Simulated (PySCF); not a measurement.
**Telling isomers of C3H10O3Si2 apart by NMR**

One computed conformer, isolated molecule, rapidly exchanging positions averaged, non-relativistic Hamiltonian. NMR shieldings at PBE0/pcSseg-1/GIAO; coordinates at the GFN2-xTB level; PySCF.

Chemical shifts δ = σref − σ; TMS for 1H (σref 31.72), 13C (σref 186.93), all at this level. Where no couplings were computed, multiplicities follow the n + 1 count of equivalent neighbours, and m marks all less simple cases (inequivalent or close neighbours, rings, F or P nearby). Acid and N–H amide carbonyl carbons lie up to 10 ppm further downfield in solution (hydrogen bonding). Shifts are as computed. Against solution values, carbons near 30 ppm lie about +3 ppm off and those near 130 ppm about +5 ppm. Of 1309 compounds with measured shifts, 239 miss one by over three times the rms of a fit or turn the order of signals round; such compounds aren't used in these exercises. OH and NH positions are gas-phase values without hydrogen bonding to other molecules.

(1) Tabulate the signals of `[SiH3]O[SiH]1OCCCO1`, `O=C(O)CO[SiH2]C[SiH3]`, `C[SiH2]O[Si@@H](C)C(=O)O` and their relative energies.

(2) What is the quickest way to tell [SiH3]O[SiH]1OCCCO1 from O=C(O)CO[SiH2]C[SiH3]?

(3) What is the quickest way to tell O=C(O)CO[SiH2]C[SiH3] from C[SiH2]O[Si@@H](C)C(=O)O?

(4) What is the quickest way to tell [SiH3]O[SiH]1OCCCO1 from C[SiH2]O[Si@@H](C)C(=O)O?

Answers

(1) 
```tsv
SMILES	carbon types	δC	δH	E rel. (kcal/mol)
[SiH3]O[SiH]1OCCCO1	3×CH2	68.6, 35.5	5.12 (s, 3H), 4.60 (m, 2H), 4.41 (m, 2H), 4.38 (s, 1H), 2.01 (m, 1H), 1.39 (m, 1H)	0.0
O=C(O)CO[SiH2]C[SiH3]	1×C 2×CH2	181.0, 63.8, -4.9	6.44 (br s, 1H), 5.26 (t, 2H), 4.76 (s, 2H), 3.81 (t, 3H), 0.06 (m, 2H)	61.0
C[SiH2]O[Si@@H](C)C(=O)O	1×C 2×CH3	188.6, 0.0, -0.2	6.67 (br s, 1H), 5.31 (m, 1H), 5.22 (m, 1H), 5.17 (q, 1H), 0.55 (m, 3H), 0.45 (d, 3H)	15.5
```

Energies are electronic energies at PBE0/pcSseg-1 on these geometries, without zero-point or thermal terms, each for the one conformer computed, which needn't be the lowest.

(2) Count the carbon signals: 2 against 3. The first has an sp3 CH2 in a ring at 35.5 ppm, the second a carboxylic acid carbon (C) at 181.0 ppm. Their most deshielded carbons lie at 68.6 and 181.0 ppm.

(3) Both give the same number of carbon signals, but DEPT or the intensities differ. The first has an sp3 CH2 bonded to O, α to a carbonyl at 63.8 ppm, the second a methyl carbon bonded to Si (CH3) at 0.0 ppm. Their most deshielded carbons lie at 181.0 and 188.6 ppm.

(4) Count the carbon signals: 2 against 3. The first has an sp3 CH2 bonded to O at 68.6 ppm, the second a carbonyl carbon (C) at 188.6 ppm.

Cost: 3 timed runs behind this (PBE0/pcSseg-1 NMR shielding; inputs of 18 atoms) needed 38 to 79 s of wall time each, on one thread of Arm Neoverse N1 or Arm Neoverse V1. The hosts were shared with other jobs.
